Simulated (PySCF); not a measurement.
Compound: C₅H₇NOSi.
Bonds: N1–C2 (triple), C2–C3, C3–C4 (double), C4–C5, C5–Si6, Si6–O7, O7–C8, C3–C8. Hydrogens: H9 on C4; H10, H11 on C5; H12, H13 on Si6; H14, H15 on C8.

NICS = −σ at a ghost point: NICS(0) at the centroid of the ring atoms, NICS(1) 1 Å to either side along the normal of their mean plane, zz for the tensor component along that normal. Level: GIAO PBE0/pcSseg-1 (PySCF, non-relativistic, gas phase) on the GFN2-xTB geometry, one conformer.

Ring bond lengths (Å), with Mayer bond orders in brackets: C3–C4 1.341 (1.77), C4–C5 1.481 (1.07), C5–Si6 1.917 (0.86), Si6–O7 1.623 (0.97), O7–C8 1.404 (0.88), C8–C3 1.507 (1.00).

What do the NICS probes read (ppm)?

| ring | type | NICS(0) | NICS(1), two faces | NICS(1)zz, two faces | rms pucker (Å) | centre to ring atoms, mean (Å) |
| --- | --- | --- | --- | --- | --- | --- |
| C3–C4–C5–Si6–O7–C8 | 6-membered ring with O and Si; formal bonds 1 double, 5 single | -2.3 | -1.4 / -3.9 | 0.4 / -2.9 | 0.24 | 1.50 |

What can be read from them?

- C3–C4–C5–Si6–O7–C8: mean NICS(1)zz -1.3 ppm, near zero. C5, Si6, C8 have four or more neighbours, and the NICS criterion for π rings isn't applied. The two faces differ by 3.3 ppm, so no symmetry operation interchanges them.

What is the mean of the two in-plane components of NICS at the second NICS(1) probe listed for ring C3–C4–C5–Si6–O7–C8, 1 Å off the ring?

The isotropic value is a third of the trace: (3 × -3.9 − (-2.9))/2 = -4.4 ppm.

What are the shieldings of the ring atoms and their hydrogens in the same run (means over atoms taken as equivalent)?

```tsv
atoms	environment	σ isotropic (ppm)	principal values of the symmetric part, first atom (ppm)
C3	fully substituted alkene carbon	65.2	-43.4, 86.0, 152.9
C4	alkene CH carbon	31.5	-89.8, 21.0, 163.3
C5	sp3 carbon bound to silicon	170.7	151.6, 174.2, 186.4
Si6	oxygen-bound silicon	381.9	345.6, 377.5, 422.5
O7	silyl ether oxygen	331.3	245.2, 364.0, 384.7
C8	sp3 carbon bound to oxygen	120.3	100.6, 103.8, 156.3
H9	vinylic hydrogen	24.35	22.1, 23.4, 27.6
H10 (×2)	methylene hydrogen	29.88	25.6, 27.0, 37.3
H12 (×2)	Si–H hydrogen	26.82	23.5, 24.4, 33.1
H14 (×2)	methylene hydrogen	26.98	21.8, 26.8, 32.2
```

The PBE0/pcSseg-1 NMR shielding run behind this (15 atoms in its input) needed 95 s of wall time on one thread of Intel Xeon at 2.5 GHz, with a peak memory of 0.8 GiB. The machine was shared with other jobs, which can slow a run.
